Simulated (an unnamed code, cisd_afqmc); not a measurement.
Species: C₂H₄Cl₂, charge 0, singlet. C2H4Cl2 (SMILES ClCCCl).
B3LYP-D3(BJ)/def2-TZVP minimum from the unnamed code:
```xyz
8

C      0.6968    -0.0646    -0.2836
C     -0.6968     0.0646     0.2836
Cl    -1.8963    -0.0884    -1.0556
Cl     1.8963     0.0884     1.0556
H      0.9115     0.7227    -1.0003
H      0.8519    -1.0350    -0.7461
H     -0.8519     1.0350     0.7461
H     -0.9115    -0.7227     1.0003
```
Charge 0, spin multiplicity 1.

Atomisation energy term by term, kcal/mol (programs: unnamed code, cisd_afqmc). UHF or UKS for unpaired electrons; spin-orbit terms are left out. Correlated methods leave the cores frozen. Rows without X2C or -DK are non-relativistic. AFQMC/CISD: phaseless, guided by CISD from CCSD amplitudes; bars are statistical, one sigma. Outlying blocks are dropped, and bars are widened where a walk drifts. Over all cases where full CI ran beside it in this data, AFQMC minus full CI had a median of +0.1 mEh and passed +0.4 mEh in a tenth of the cases. CBS(X,Y): correlation extrapolated as X^-3, Hartree-Fock from the larger set. A bracket is a step between two methods taken in the basis named. 'core' is core correlation in cc-pwCVTZ (1s frozen past Ne), 'X2C' scalar relativity in cc-pVTZ-DK, both at CCSD(T). For partners of very few electrons the exact lower level stands in for a higher one.

```
term                                                basis  kcal/mol
-----------------------  --------------------------------  --------
Hartree-Fock                                  cc-pV(Q+d)Z    492.40
CCSD correlation             CBS(cc-pV(T+d)Z,cc-pV(Q+d)Z)    164.91
(T)                          CBS(cc-pV(T+d)Z,cc-pV(Q+d)Z)     12.35
CCSDT(Q) - CCSD(T)                            cc-pV(D+d)Z      0.42
core correlation                                cc-pwCVTZ      2.51
scalar relativity                         X2C, cc-pVTZ-DK     -0.76
minus zero-point energy  B3LYP-D3(BJ)/def2-TZVP, harmonic    -36.41
sum: D0                                                       635.4
```

The step beyond CCSD(T) by other levels: AFQMC/CISD in cc-pV(T+d)Z 0.87 ± 0.28 kcal/mol.
